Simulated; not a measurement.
Polarisabilities and homonuclear dispersion coefficients (atomic units). Level of theory: scalar-relativistic Kohn-Sham, LDA (Slater exchange, Perdew-Wang correlation), spin-polarised, spherical densities, finite nucleus; Fermi nuclear charge, rms radius of each element as measured or else 0.836 A^(1/3) + 0.57 fm (a radial shooting solver on a logarithmic mesh with Libxc functionals). Response by self-consistent Sternheimer equations with the Hartree and adiabatic LDA kernel, the relativistic mass of each level held fixed and spin-orbit coupling left out. "Uncoupled" leaves out the induced potential. Quadrupole and octupole values are given only where no p, d or f shell is open.

species  configuration  alpha1 (bohr^3)  alpha1, uncoupled  alpha2 (bohr^5)  alpha3 (bohr^7)       C6       C8  recommended alpha1
Be            [He] 2s2            43.78              80.52            369.7             5891    263.7    13540      37.74 +/- 0.03
B+            [He] 2s2            10.77              20.26            29.89            184.9    29.14    549.0                   -
C2+           [He] 2s2            4.249              8.006            5.470            18.23    6.503    61.51                   -
N3+           [He] 2s2            2.102              3.953            1.490            3.115    2.058    11.39                   -
O4+           [He] 2s2            1.191              2.233           0.5162           0.7416   0.8060    2.867                   -
F5+           [He] 2s2           0.7386              1.381           0.2107           0.2209   0.3651   0.8897                   -
Ne6+          [He] 2s2           0.4891             0.9115          0.09681          0.07736   0.1839   0.3217                   -
Mg8+          [He] 2s2           0.2458             0.4549          0.02629          0.01337  0.05836  0.05824                   -

Recommended values: Schwerdtfeger and Nagle, table of static dipole polarisabilities (2023 update), measured or computed.

Cost: 8 timed runs behind this took 0.28 to 0.3 s of wall time each (median 0.29 s), on one thread (processor not recorded).
